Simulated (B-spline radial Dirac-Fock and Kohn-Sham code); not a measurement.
**Elastic and transport cross sections of francium for electrons**

The computed values come from a radial atomic solver: relativistic (Dirac) partial waves in the static field of the Dirac-Fock atom with Furness-McCarthy exchange, without polarisation or absorption potentials. σ_tr1 and σ_tr2 weight the cross section with 1 − P₁ and 1 − P₂ of cos θ; "backward" is the share scattered beyond 90°.

```tsv
energy (eV)	σ (a₀²)	σ_tr1 (a₀²)	σ_tr2 (a₀²)	σ/σ_tr1	backward (%)
22800	2.52	0.0562	0.101	44.8	0.58
24400	2.41	0.0508	0.0921	47.5	0.54
27100	2.26	0.0435	0.0802	52.0	0.48
27800	2.23	0.0419	0.0775	53.1	0.47
29000	2.17	0.0394	0.0733	55.1	0.45
30000	2.12	0.0374	0.0700	56.7	0.43
34900	1.93	0.0299	0.0571	64.7	0.36
37200	1.86	0.0272	0.0524	68.4	0.34
38200	1.83	0.0261	0.0505	70.0	0.33
50000	1.55	0.0174	0.0349	88.6	0.24
64300	1.32	0.0119	0.0246	111	0.18
70500	1.25	0.0104	0.0217	120	0.16
71500	1.24	0.0102	0.0212	122	0.16
77300	1.18	0.00905	0.0190	131	0.14
100000	?	?	?	?	?
145000	0.822	0.00351	0.00784	234	0.065
150000	0.807	0.00333	0.00747	242	0.062
200000	0.696	0.00217	0.00497	321	0.043
300000	0.580	0.00119	0.00281	488	0.025
```

Question: Fill in the row for 100 keV.

Answer: σ = 1.01 a₀², σ_tr1 = 0.00613 a₀², σ_tr2 = 0.0132 a₀², σ/σ_tr1 = 165, backward 0.10 %. The ratio σ/σ_tr1 is roughly the number of elastic collisions that randomise the direction.
